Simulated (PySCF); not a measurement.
Isomers of C7H7F3.

All values: PBE0/pcSseg-1 (PySCF) at GFN2-xTB geometries, gas phase, one conformer each.

(1) Rank by the highest Hirshfeld charge on any atom, highest value first.
A. `CC1=CC/1=C(/C)C(F)(F)F`
B. `[CH2:1]=[CH:2]/[CH:3]=[CH:4]\[C:5](=[CH2:6])[C:7]([F:8])([F:9])[F:10]` with C1–C2–C3–C4 180°, C3–C4–C5–C6 179°
C. `[F:1][CH:2]([F:3])[C@@:4]12[CH:5]=[CH:6][CH2:7][C@:8]1([F:9])[CH2:10]2` with F1–C2–C4–C5 73°

(2) Rank by the lowest IAO charge on any atom, highest value first.
A. `[CH:1]#[C:2][CH2:3][C@H:4]([CH3:5])[C:6]([F:7])=[C:8]([F:9])[F:10]` with C2–C3–C4–C5 -177°, C3–C4–C6–F7 64°
B. `CC1=CC/1=C(/C)C(F)(F)F`
C. `[CH2:1]=[CH:2]/[CH:3]=[CH:4]\[C:5](=[CH2:6])[C:7]([F:8])([F:9])[F:10]` with C1–C2–C3–C4 180°, C3–C4–C5–C6 179°
D. `[F:1][CH:2]([F:3])[C@@:4]12[CH:5]=[CH:6][CH2:7][C@:8]1([F:9])[CH2:10]2` with F1–C2–C4–C5 73°
E. `[CH2:1]=[C:2]1[CH2:3][CH2:4][C@H:5]1[C:6]([F:7])=[C:8]([F:9])[F:10]` with C4–C5–C6–F7 46°

(3) Rank by HOMO–LUMO gap, lowest first.
A. `[CH2:1]=[C:2]1[CH2:3][CH2:4][C@H:5]1[C:6]([F:7])=[C:8]([F:9])[F:10]` with C4–C5–C6–F7 46°
B. `C/C(C(F)(F)F)=C1C=C/1C`
C. `[F:1][CH:2]([F:3])[C@@:4]12[CH:5]=[CH:6][CH2:7][C@:8]1([F:9])[CH2:10]2` with F1–C2–C4–C5 73°
D. `[CH:1]#[C:2][CH2:3][C@H:4]([CH3:5])[C:6]([F:7])=[C:8]([F:9])[F:10]` with C2–C3–C4–C5 -177°, C3–C4–C6–F7 64°
E. `[CH2:1]=[CH:2]/[CH:3]=[CH:4]\[C:5](=[CH2:6])[C:7]([F:8])([F:9])[F:10]` with C1–C2–C3–C4 180°, C3–C4–C5–C6 179°

Results:

(1) B (+0.265 e), A (+0.246 e), C (+0.146 e).

(2) C (-0.293 e), D (-0.309 e), E (-0.337 e), A (-0.421 e), B (-0.443 e).

(3) E (4.85 eV), B (5.71 eV), A (7.01 eV), C (7.30 eV), D (7.89 eV).

All values together:

```tsv
SMILES	μ (D)	HOMO (eV)	LUMO (eV)	lowest IAO charge (e)	highest IAO charge (e)	lowest Hirshfeld charge (e)	highest Hirshfeld charge (e)
C=C/C=C\C(=C)C(F)(F)F	2.17	-6.69	-1.84	-0.293 (C)	+0.798 (C)	-0.083 (C/F)	+0.265 (C)
CC1=CC/1=C(/C)C(F)(F)F	5.25	-6.32	-0.61	-0.443 (C)	+0.797 (C)	-0.130 (C)	+0.246 (C)
FC(F)[C@@]12C=CC[C@]1(F)C2	2.57	-7.37	-0.07	-0.309 (F)	+0.446 (C)	-0.115 (F)	+0.146 (C)
C=C1CC[C@H]1C(F)=C(F)F	2.08	-7.16	-0.14	-0.337 (C)	+0.493 (C)	-0.114 (C)	+0.139 (C)
C#CC[C@H](C)C(F)=C(F)F	2.10	-7.23	0.65	-0.421 (C)	+0.502 (C)	-0.123 (C)	+0.143 (C)
C=CC(=C)C(=C)C(F)(F)F	2.48	-6.98	-1.38	-0.310 (C)	+0.800 (C)	-0.096 (F)	+0.261 (C)
```

Conformers: `[CH2:1]=[CH:2]/[CH:3]=[CH:4]\[C:5](=[CH2:6])[C:7]([F:8])([F:9])[F:10]` with C1–C2–C3–C4 180°, C3–C4–C5–C6 179°; `[F:1][CH:2]([F:3])[C@@:4]12[CH:5]=[CH:6][CH2:7][C@:8]1([F:9])[CH2:10]2` with F1–C2–C4–C5 73°; `[CH2:1]=[C:2]1[CH2:3][CH2:4][C@H:5]1[C:6]([F:7])=[C:8]([F:9])[F:10]` with C4–C5–C6–F7 46°; `[CH:1]#[C:2][CH2:3][C@H:4]([CH3:5])[C:6]([F:7])=[C:8]([F:9])[F:10]` with C2–C3–C4–C5 -177°, C3–C4–C6–F7 64°; `[CH2:1]=[CH:2][C:3](=[CH2:4])[C:5](=[CH2:6])[C:7]([F:8])([F:9])[F:10]` with C1–C2–C3–C4 162°, C2–C3–C5–C6 -45°.

Cost: 6 timed runs behind this (PBE0/pcSseg-1 NMR shielding; inputs of 17 atoms) took 30 s to 1.9 min of wall time each (median 72 s), on one thread of Arm Neoverse N1 (where recorded). Some hosts were shared with other jobs, which can slow a run.
